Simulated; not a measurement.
Reaction (ligand exchange at a Ge–O bond): `C[O][GeH2][Cl]` + `S[SiH2]Cl` → `Cl[SiH2][S][GeH2][Cl]` + CH₃OH

Gas-phase electronic energies from the program, PBE0-D4/def2-TZVP geometries. CCSD(T)/CBS adds triple-zeta CCSD(T) − MP2 to the extrapolated MP2 energy (def2 sets, frozen cores). This one scheme is used for every species. Functionals use def2-TZVPP. B3LYP here is the variant with VWN-RPA as its local correlation; programs differ in this. For Ge outer-core shells are correlated without core-valence functions, which leaves a few kJ/mol of doubt a bond. Scalar relativity is left out up to krypton. Each species was taken in one conformer, which may not be the lowest.

Task: Is it downhill or uphill in electronic energy at CCSD(T)/CBS, and by how much? (Estimate.)

Result: The calculation gave: Downhill: ΔE = -0.31 eV.

Task: What do these levels give: PBE0-D4, B3LYP-D4, ωB97X-V, B2PLYP, PBE, MP2/def2-TZVPP, SCS-MP2/def2-TZVPP, CCSD(T)/def2-TZVPP, HF/def2-QZVPP, MP2/def2-QZVPP, SCS-MP2/def2-QZVPP, MP2/CBS(def2)? (Estimate.)

Result: Computed: PBE0-D4 -0.39, B3LYP-D4 -0.32, ωB97X-V -0.26, B2PLYP -0.22, PBE -0.30, MP2/def2-TZVPP -0.31, SCS-MP2/def2-TZVPP -0.24, CCSD(T)/def2-TZVPP -0.26, HF/def2-QZVPP -0.12, MP2/def2-QZVPP -0.34, SCS-MP2/def2-QZVPP -0.27, MP2/CBS(def2) -0.37 eV.

Largest T1 diagnostic among the species: 0.011.

In def2-TZVPP, CCSD(T) changes the Hartree–Fock value by −0.12 eV (the triples alone add −0.02 eV) and MP2 changes it by −0.17 eV. The D4 term adds −0.12 eV with B3LYP and −0.07 eV with PBE0; it sums over pairs of atoms, weighted by their polarisabilities, and B3LYP, whose exchange is more repulsive, gets the larger term.

Wall times of runs on species here (6 to 9 atoms): PBE0-D4/def2-TZVPP single point (4 runs), 1.2 to 15 s each on 2 to 4 threads, plus one NVIDIA H100 GPU for one of the runs; CCSD(T)/def2-QZVPP single point, 87 s on 2 threads. They ran on AMD EPYC 7B13 or AMD EPYC 7R13 (where recorded). Some hosts and some GPUs were shared with other jobs. The program was a development build.
